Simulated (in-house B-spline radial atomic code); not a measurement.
Spin-orbit splittings of orbital energies (j = l + 1/2 less j = l - 1/2) and ratios of mean radii (lower j over upper j) along the 29-electron series, configuration [Ar] 3d10 4s1. Computed with an all-electron radial atomic-structure program (B-spline basis): Dirac-Hartree-Fock, average of the configuration, finite nuclei.

For ions that NIST doesn't list, the configuration is carried over from the isoelectronic series.

```csv
ion,Z,splitting of 2p (eV),radius ratio of 2p,splitting of 3p (eV),radius ratio of 3p,splitting of 3d (eV),radius ratio of 3d
Bh78+,107,8447.2,0.73597,2129.03,0.83856,389.97,0.94938
Hs79+,108,?,?,?,?,?,?
Mt80+,109,9358.59,0.72274,2366.82,0.83006,425.04,0.94733
Ds81+,110,?,?,?,?,?,?
Rg82+,111,10368,0.70888,2630.46,0.82109,462.49,0.94523
Cn83+,112,10913.2,0.7017,2772.93,0.81643,482.15,0.94416
Fl85+,114,12093.3,0.68682,3081.43,0.80671,523.38,0.94199
Mc86+,115,12732.5,0.67909,3248.53,0.80165,544.99,0.94088
Lv87+,116,?,?,?,?,?,?
Ts88+,117,14119.1,0.66308,3610.9,0.79108,590.26,0.93864
Og89+,118,14872,0.65476,3807.54,0.78556,613.96,0.93749
```

Task: Fill in the row of Hs79+.

Result: splitting of 2p (eV): 8891.58; radius ratio of 2p: 0.72943; splitting of 3p (eV): 2244.94; radius ratio of 3p: 0.83436; splitting of 3d (eV): 407.22; radius ratio of 3d: 0.94836.

Task: Fill in the row of Ds81+.

Result: splitting of 2p (eV): 9850.16; radius ratio of 2p: 0.71589; splitting of 3p (eV): 2495.18; radius ratio of 3p: 0.82564; splitting of 3d (eV): 443.46; radius ratio of 3d: 0.94628.

Task: Fill in the row of Lv87+.

Result: splitting of 2p (eV): 13406.7; radius ratio of 2p: 0.67119; splitting of 3p (eV): 3424.75; radius ratio of 3p: 0.79644; splitting of 3d (eV): 567.28; radius ratio of 3d: 0.93976.

Task: With what power of Z does the column «splitting of 3d (eV)» change over this range?

Result: A fit of the logarithm of its size against log Z from Z = 107 to 118 has slope 4.64. An unscreened hydrogenic electron would give 4 at low Z; screening makes the apparent power larger near the neutral end, and relativity raises it again at high Z.

Timing: 11 timed runs behind this took 0.47 to 0.59 s of wall time each (median 0.53 s), on one thread (processor not recorded).
